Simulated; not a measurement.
Values are calculated unless marked as measured or tabulated.
All-electron atom: Rg in [Rn] 5f14 6d10 7s1 (a chosen configuration; the ground configuration is not known). Level of theory: Dirac Kohn-Sham, PBE, spin-unpolarised, spherical densities, point nucleus (a radial shooting solver on a logarithmic mesh with Libxc functionals).

Normalised radial functions P(r) = r R(r) (large component), r in bohr:

```
   r/bohr * 6p1/2 (the largest magnitude, 1.2, reaches the edge; | marks zero)
  0.00115                             |*
 0.001338                             |*
 0.001571                             |*
 0.001829                             | *
 0.002146                             | *
 0.002498                             | *
 0.002932                             | *
 0.003413                             | *
 0.004005                             |  *
 0.004662                             |  *
 0.005471                             |   *
  0.00637                             |   *
 0.007475                             |   *
 0.008702                             |    *
  0.01021                             |    *
  0.01189                             |     *
  0.01395                             |     *
  0.01624                             |     *
  0.01906                             |     *
  0.02219                             |    *
  0.02604                             |   *
  0.03031                             | *
  0.03557                             *
  0.04141                           * |
   0.0486                        *    |
  0.05657                      *      |
  0.06639                     *       |
  0.07729                      *      |
   0.0907                        *    |
   0.1056                           * |
   0.1239                             |   *
   0.1442                             |       *
   0.1693                             |          *
   0.1971                             |         *
   0.2313                             |    *
   0.2692                          *  |
   0.3159                  *          |
   0.3678              *              |
   0.4316               *             |
   0.5025                       *     |
   0.5897                             |    *
   0.6865                             |               *
   0.8056                             |                       *
   0.9378                             |                          *
    1.101                             |                        *
    1.281                             |                   *
    1.503                             |            *
     1.75                             |       *
    2.054                             |   *
    2.391                             | *
    2.806                             |*
    3.267                             *
    3.834                             *
    4.463                             *
    5.237                             *
    6.097                             *
    7.155                             *
    8.329                             *
```

6p1/2: eigenvalue -88.285 eV, 4 radial nodes at r = 0.0363, 0.111, 0.255, 0.550 bohr, <r> = 1.02 bohr, 90 % of the charge inside 1.45 bohr.

Timing: the calculation behind this needed 0.23 s of wall time on one thread of Arm Neoverse V2. The host was shared, so the time is rough.
